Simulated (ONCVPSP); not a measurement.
**Plane-wave convergence, ONCV potential for holmium**

ONCVPSP 4.0.1 input, shortened (lines: element, Z, core and valence counts, functional; n l f; lmax; l rc ep ncon nbas qcut; lloc lpopt rc5 dvloc0; l nproj debl; icmod fcfact rcfact), revPBE, fully relativistic:

```
  Ho 67.00   10    4  -102130      upf
    1    0    2.00
    2    0    2.00
    2    1    6.00
    3    0    2.00
    3    1    6.00
    3    2   10.00
    4    0    2.00
    4    1    6.00
    4    2   10.00
    4    3   10.00
    5    0    2.00
    5    1    6.00
    5    2    1.00
    6    0    2.00
    2
    0    1.95    0.00    4    8    7.20
    1    2.40    0.00    3    7    5.60
    2    2.10    0.00    4    7    4.20
    4    4    1.75    4.00
    0    2    3.90
    1    2    2.20
    2    2    1.70
    0    0.00    0.00
```

Open shells are filled in proportion to 2j + 1.

Question: For each optimised wave give the share of its norm inside rc, the residual kinetic energy above qcut (Ha) and the cutoffs (Ha) for errors of 10, 1, 0.1 and 0.01 mHa per electron.

Answer:

```csv
wave,norm inside rc,residual KE,10 mHa,1 mHa,0.1 mHa,0.01 mHa
5s,0.937,1.1e-07,12.5,16.4,19.4,21.9
6s,0.050,1.0e-07,9.2,14.4,18.3,21.5
5p j=3/2,0.933,5.5e-08,6.1,8.1,9.7,11.1
p projector 2 j=3/2,0.184,2.0e-06,5.8,7.7,9.4,13.6
5p j=1/2,0.958,3.9e-08,7.0,9.3,11.1,12.7
p projector 2 j=1/2,0.206,9.6e-07,6.7,8.8,10.4,11.7
5d j=5/2,0.338,9.8e-04,6.3,8.9,19.9,36.2
d projector 2 j=5/2,0.119,4.3e-03,7.8,10.3,18.0,32.5
5d j=3/2,0.371,1.4e-03,6.6,9.3,28.7,37.5
d projector 2 j=3/2,0.118,5.4e-03,8.1,10.7,19.0,33.9
```

The occupied waves need 16 Ha and 29 Ha for 1 and 0.1 mHa. 1 of 4 tests not solved or not reliable.

Run time: the ONCVPSP run behind this needed 5.8 s of wall time on one thread (processor not recorded).
